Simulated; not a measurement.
The numbers below are computed, except where a source is named.
Species: Sn IV. Configuration: [Ar] 3d10 4s2 4p5 4d10 5s1 5p1 (not the ground configuration).

Level of theory: scalar-relativistic Kohn-Sham, LDA (Slater exchange, Perdew-Wang correlation), spin-polarised, spherical densities, finite nucleus; open shells are filled with parallel spins first (spin-orbit coupling, left out, can overturn this in heavy ions); Fermi nuclear charge, rms radius 4.6519 fm (a radial shooting solver on a logarithmic mesh with Libxc functionals).

Energy parts (hartree):
total: -6166.32245
kinetic: 6436.23864
electron-nucleus: -14850.32802
Hartree: 2405.78286
exchange-correlation: -158.01593

Orbitals (lengths in bohr, moments of r in powers of bohr; <r^-3> diverges for s and p1/2):
| orbital | occ. | eigenvalue (hartree) | <r> | <r^-3> |
|---|---|---|---|---|
| 1s up | 1 | -1066.507 | 0.02908 | - |
| 1s down | 1 | -1066.491 | 0.02908 | - |
| 2s up | 1 | -162.3179 | 0.1256 | - |
| 2s down | 1 | -162.3080 | 0.1256 | - |
| 2p up | 3 | -145.9711 | 0.1096 | 4693 |
| 2p down | 3 | -145.9580 | 0.1096 | 4692 |
| 3s up | 1 | -32.51203 | 0.3399 | - |
| 3s down | 1 | -32.49651 | 0.3398 | - |
| 3p up | 3 | -27.16719 | 0.3381 | 868.9 |
| 3p down | 3 | -27.15043 | 0.3380 | 869.0 |
| 3d up | 5 | -18.90864 | 0.3147 | 119.6 |
| 3d down | 5 | -18.89230 | 0.3146 | 119.7 |
| 4s up | 1 | -6.35089 | 0.8124 | - |
| 4s down | 1 | -6.30204 | 0.8126 | - |
| 4p up | 3 | -4.71437 | 0.8751 | 162.4 |
| 4p down | 2 | -4.66618 | 0.8751 | 162.2 |
| 4d up | 5 | -2.32413 | 1.050 | 15.93 |
| 4d down | 5 | -2.27498 | 1.046 | 15.98 |
| 5s up | 1 | -1.48114 | 2.037 | - |
| 5s down | 0 | -1.40583 | 2.039 | - |
| 5p up | 1 | -1.11586 | 2.349 | 21.24 |
| 5p down | 0 | -1.04143 | 2.379 | 20.94 |
| 5d up | 0 | -0.64490 | 3.188 | 1.770 |
| 5d down | 0 | -0.59210 | 3.353 | 1.512 |
| 6s up | 0 | -0.58735 | 4.185 | - |
| 6s down | 0 | -0.56312 | 4.318 | - |
| 6p up | 0 | -0.46785 | 4.834 | 6.362 |
| 6p down | 0 | -0.45060 | 4.987 | 5.982 |
| 4f up | 0 | -0.44325 | 3.143 | 0.2321 |
| 4f down | 0 | -0.39489 | 3.519 | 0.1860 |

The highest occupied level is 5p up at -30.364 eV. The configuration is held as typed, so some empty levels lie below it. The electron density at the nucleus is 1.958e+05 e/bohr^3 (large components only). The spin density at the nucleus is 58.82 e/bohr^3 (1s -0.80, 2s 0.23, 3s -0.07, 4s 0.33, 5s 59.14). Summed over all electrons, <r^2> = 31.94 bohr^2, which gives a Langevin (diamagnetic) susceptibility term of -25.3 x 10^-6 cm^3/mol. Spin moment in Bohr magnetons: 3. The density falls to 0.001 e/bohr^3 at r = 3.64 bohr.

The run behind this took 0.21 s of wall time on one thread (processor not recorded).
